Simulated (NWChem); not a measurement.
```tsv
	SMILES	formula	geometry optimised at
A	c1(F)sccc1O	C4H3FOS	PBE0/def2-SVP
B	C#CBOC	C3H5BO	PBE0/def2-SVP
C	O=C1C[SiH2]C1	C3H6OSi	B3LYP/6-31G* (spherical d)
D	C#CB(C)O	C3H5BO	PBE0/def2-SVP
```

Problem. Rank by dipole moment, lowest first, as NWChem gives it at TPSSh/def2-SVP. Flexible species stand in one conformer each, which need not be the lowest.

Solution. A (0.28 D), B (1.20 D), D (1.46 D), C (2.71 D)
